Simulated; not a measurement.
A set of 12 reactions (hydrogenolysis), with CCSD(T)/CBS values in kJ/mol:

```
                                                                   reaction      ΔE
                                              `CCC(F)S` + H₂ → `CCCF` + H₂S   -59.3
               `C[CH2][Sn]([F])([F])[F]` + H₂ → `C[CH2][SnH]([F])[F]` + H–F    38.2
                           `[SbH2][O]C1=CC1` + H₂ → `C1=CC1` + `[OH][SbH2]`   -73.5
                               `OC=C=[CH][InH2]` + H₂ → `C=C=CO` + `[InH3]`   -11.5
                 `C[CH2][Sn]([F])([F])[F]` + H₂ → `[F][SnH]([F])[F]` + `CC`   -12.4
                                            `C#CCCCO` + H₂ → `C#CCCC` + H₂O  -110.0
                         `B[SiH2]B[SiH](F)F` + H₂ → `B[SiH2]B` + `F[SiH2]F`   -35.2
                                      `C[SiH2]OCN` + H₂ → `NCO[SiH3]` + CH₄   -37.1
                            `[NH2][Zn][CH2]O` + H₂ → `[CH3][Zn][NH2]` + H₂O  -143.0
`CC(C)(C)[CH2][Sn]([F])([F])[F]` + H₂ → `[CH3][Sn]([F])([F])[F]` + `CC(C)C`   -46.9
                              `O=[C]([AlH2])CBr` + H₂ → `O=CCBr` + `[AlH3]`     1.8
                                         `CC1(Cl)CO1` + H₂ → `CC1CO1` + HCl   -65.9
```

Gas-phase electronic energies from the program, PBE0-D4/def2-TZVP geometries. CCSD(T)/CBS adds triple-zeta CCSD(T) − MP2 to the extrapolated MP2 energy (def2 sets, frozen cores). This one scheme is used for every species. DFT in def2-TZVPP. B3LYP here is the variant with VWN-RPA as its local correlation; programs differ in this. HSE06 is defined as in plane-wave codes. Elements past krypton have def2 core potentials. For Br, In, Sb, Sn outer-core shells are correlated without core-valence functions, which leaves a few kJ/mol of doubt a bond. Scalar relativity is left out up to krypton. Each species was taken in one conformer, which may not be the lowest. Close contacts that the SMILES don't draw, and that count in the energies: Br···Al 2.71 Å in `O=[C]([AlH2])CBr`.

(1) Give the mean, mean absolute and largest difference (level minus CCSD(T)/CBS, kJ/mol) for: LDA (SPW92), BLYP-D4, B3LYP-D4, HSE06-D4, BHLYP-D4, PBE-QIDH, revPBE, B3LYP, CAM-B3LYP, MP2/def2-SVP, CCSD(T)/def2-TZVPP, HF/CBS(def2), MP2/CBS(def2), CCSD/CBS(def2). (Best estimate.)

The largest T1 diagnostic in the set is 0.015, for `B[SiH2]B` (customary mark 0.02).

CCSD(T)/CBS is a level of theory with its own doubt, and the functionals carry their triple-zeta basis error, so these figures describe this set and don't rank the functionals.

Results:

(1) The calculation gave: 
```json
{"level": "LDA (SPW92)", "mean": "6.3", "mean absolute": "10.9", "largest": "25.0"}
{"level": "BLYP-D4", "mean": "7.0", "mean absolute": "8.0", "largest": "22.0"}
{"level": "B3LYP-D4", "mean": "0.4", "mean absolute": "5.9", "largest": "14.0"}
{"level": "HSE06-D4", "mean": "-0.4", "mean absolute": "5.2", "largest": "11.6"}
{"level": "BHLYP-D4", "mean": "-6.3", "mean absolute": "8.1", "largest": "-15.4"}
{"level": "PBE-QIDH", "mean": "-4.2", "mean absolute": "5.0", "largest": "-10.6"}
{"level": "revPBE", "mean": "-3.0", "mean absolute": "7.8", "largest": "-31.5"}
{"level": "B3LYP", "mean": "-9.7", "mean absolute": "11.3", "largest": "-33.7"}
{"level": "CAM-B3LYP", "mean": "-10.0", "mean absolute": "11.5", "largest": "-27.7"}
{"level": "MP2/def2-SVP", "mean": "-0.1", "mean absolute": "9.7", "largest": "23.5"}
{"level": "CCSD(T)/def2-TZVPP", "mean": "-2.0", "mean absolute": "3.7", "largest": "-6.0"}
{"level": "HF/CBS(def2)", "mean": "-26.0", "mean absolute": "26.0", "largest": "-51.8"}
{"level": "MP2/CBS(def2)", "mean": "4.1", "mean absolute": "5.5", "largest": "13.0"}
{"level": "CCSD/CBS(def2)", "mean": "-5.8", "mean absolute": "5.8", "largest": "-9.0"}
```

Wall-clock times of runs on species here (2 to 20 atoms): BLYP-D4/def2-TZVPP single point (35 runs), 0.1 to 4 s each on 2 to 4 threads, plus one NVIDIA H100 GPU for one of the runs; PBE0-D4/def2-TZVPP single point (35 runs), 0.05 to 5.5 s each on 2 to 4 threads, plus one NVIDIA H100 GPU for one of the runs; BHLYP-D4/def2-TZVPP single point (35 runs), 0.1 to 75 s each on 2 to 4 threads, plus one NVIDIA H100 GPU for one of the runs; B3LYP-D4/def2-TZVPP single point (35 runs), 0.1 to 9 s each on 2 to 4 threads, plus one NVIDIA H100 GPU for one of the runs; PBE0-D4/def2-TZVP relaxation (35 runs), 0.15 s to 1.7 min each on 2 to 4 threads, plus one NVIDIA H100 GPU for one of the runs; PBE0-D4/def2-TZVP vibrational analysis (34 runs), 0.15 s to 5.1 min each on 2 to 4 threads. They ran on various AMD EPYC, Arm Neoverse and Intel Xeon processors (where recorded). Some hosts and some GPUs were shared, and the program was a development build.
